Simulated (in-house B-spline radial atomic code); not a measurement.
Successive ionisation energies of radium; each step leads to the configuration of the next row (after the last: bare). Dirac energy differences include first-order Breit, QED and recoil terms. NIST's values go from ground level to ground level; the uncertainty of those that are theory runs from under 0.1 % in few-electron ions to several per cent in heavy many-electron ones. Computed with an all-electron radial atomic-structure program (B-spline basis): Dirac-Hartree-Fock, average of the configuration, finite nuclei.

| ion | configuration | ionisation energy (eV) | tabulated value (eV) | tabulated kind | computed minus tabulated (eV) | highest orbital | largest mean radius (bohr) |
| --- | --- | --- | --- | --- | --- | --- | --- |
| Ra82+ | [He] 2s2 2p2 | 25716.0 | 27830 | tabulated theory | -2114 | 2p3/2 | 0.058657 |
| Ra83+ | [He] 2s2 2p1 | 26166.7 | 28370 | tabulated theory | -2203 | 2p3/2 | 0.058437 |
| Ra84+ | [He] 2s2 | ? | ? | tabulated theory | ? | ? | ? |
| Ra85+ | [He] 2s1 | 29478.7 | 29479.8 | tabulated theory | -1 | 2s1/2 | 0.057994 |
| Ra86+ | 1s2 | ? | ? | tabulated theory | ? | ? | ? |
| Ra87+ | 1s1 | 118928.3 | 118929.5 | tabulated theory | -1 | 1s1/2 | 0.014412 |

(1) Fill in the row of Ra84+.

(2) Fill in the row of Ra86+.

(3) Where is the largest jump?

Where a p, d or f electron is removed, the computed value is a mean over both j, so it misses the tabulated one by a part of the spin-orbit splitting; averaging over terms and missing correlation add to the gap, relatively most at low charge.

## Answers

(1) ionisation energy (eV): 29047.4; tabulated value (eV): 29050; computed minus tabulated (eV): -3; highest orbital: 2s1/2; largest mean radius (bohr): 0.058218.

(2) ionisation energy (eV): 116846.2; tabulated value (eV): 116853.5; computed minus tabulated (eV): -7; highest orbital: 1s1/2; largest mean radius (bohr): 0.01449.

(3) From Ra85+ to Ra86+, by a factor of 3.96 (29479 to 116850 eV); the highest orbital goes from 2s1/2 to 1s1/2.

Cost: 6 timed runs behind this needed 0.12 to 0.41 s of wall time each (median 0.2 s), on one thread (processor not recorded).
